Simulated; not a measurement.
Results of a calculation; reference values are marked as such.
No36+, configuration [Kr] 4d10 4f14 5s2 5p4. Code: a radial shooting solver on a logarithmic mesh with Libxc functionals. Model: Dirac Kohn-Sham, PBE, spin-unpolarised, spherical densities, finite nucleus; open shells fill j = l - 1/2 first; Fermi nuclear charge, rms radius 5.9 fm (estimated from 0.836 A^(1/3) + 0.57 fm).

Radial electron density D(r) = 4 pi r^2 rho(r):

```
   r/bohr * D(r) (the largest magnitude, 198, reaches the edge; | marks zero)
0.0006368 |      *
0.0008291 |        *
 0.001071 |           *
 0.001395 |                *
 0.001802 |                     *
 0.002346 |                          *
  0.00303 |                                 *
 0.003946 |                                       *
 0.005097 |                                            *
 0.006637 |                                              *
 0.008573 |                                             *
  0.01116 |                                          *
  0.01442 |                                        *
  0.01878 |                                         *
  0.02426 |                                               *
  0.03158 |                                                      *
   0.0408 |                                                      *
  0.05312 |                                               *
  0.06862 |                                             *
  0.08936 |                                                    *
   0.1154 |                                                     *
   0.1491 |                                        *
   0.1942 |                                   *
   0.2508 |                                       *
   0.3266 |                             *
   0.4218 |               *
   0.5493 |      *
   0.7096 | *
   0.9239 *
    1.193 *
    1.554 *
```

D(r) has 4 maxima, at r = 0.00713, 0.0359, 0.102, 0.249 bohr, and minima at 0.0155, 0.0633, 0.181 bohr, inside which lie 2.14, 10.70, 30.36 electrons.

The run behind this took 0.17 s (wall time) on one thread (processor not recorded).
